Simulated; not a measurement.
`N[CH2][ZnH]` + HCl → `Cl[CH2][ZnH]` + NH₃ at 700 K and 1 bar (substitution at a C–N bond).

Isolated molecules relaxed with PBE0-D4/def2-TZVP; ΔE leaves out vibrations. CCSD(T)/CBS adds triple-zeta CCSD(T) − MP2 to the extrapolated MP2 energy (def2 sets, frozen cores). This one scheme is used for every species. Scalar relativity is left out up to krypton. Each species was taken in one conformer, which may not be the lowest.

| species | CCSD(T)/CBS energy (Eh) | H − E (kJ/mol) | S (J/(mol·K)) |
| --- | --- | --- | --- |
| `N[CH2][ZnH]` | -1874.10358 | 212.4 | 378.3 |
| HCl | -460.38127 | 38.4 | 211.8 |
| `Cl[CH2][ZnH]` | -2277.98947 | 136.8 | 370.8 |
| NH₃ | -56.50880 | 116.9 | 226.5 |

H − E and S are ideal-gas, rigid-rotor, harmonic terms from PBE0-D4/def2-TZVP, for one conformer and one mirror image of each species. 1 Eh = 2625.50 kJ/mol, R = 8.31446 J/(mol·K).

Q: By hand: ΔE, ΔH, ΔS and ΔG.

A: ΔE = (-2277.98947) + (-56.50880) − (-1874.10358) − (-460.38127) = -0.01342 Eh = -35.2 kJ/mol. Δ(H − E) = 136.8 + 116.9 − 212.4 − 38.4 = 2.9, so ΔH = -32.3 kJ/mol. ΔS = 370.8 + 226.5 − 378.3 − 211.8 = 7.2 J/(mol·K). ΔG = -32.3 − 700 × (7.2)/1000 = -37.3 kJ/mol.

Q: By hand: the equilibrium constant, and the temperature at which ΔG would vanish if ΔH and ΔS stayed fixed.

A: log₁₀ K = −ΔG/(RT ln 10) = 2.8. ΔH and −TΔS have one sign here, so there is no such temperature.

The number of gas molecules stays the same, so ΔS is small and ΔH decides. A doubt of 5 kJ/mol in ΔE shifts log₁₀ K by 0.4 here. Other conformers and mirror images would add mixing entropy, several J/(mol·K) or more a flexible species. These are equilibria of isolated gas molecules and say nothing of rates. Largest T1 diagnostic: 0.014 (customary marks: 0.02 for closed shells, 0.045 for open ones).

ΔS is within the doubt of such terms, so its sign, and with it that verdict, could turn.

Wall-clock times of runs on species here (2 to 8 atoms): PBE0-D4/def2-TZVP relaxation (4 runs), 0.65 to 21 s each; PBE0-D4/def2-TZVP vibrational analysis (4 runs), 1.5 s to 1.8 min each. They ran on 2 threads of AMD EPYC 7R13 or Arm Neoverse V2 (where recorded). Some hosts were shared with other jobs. The program was a development build.
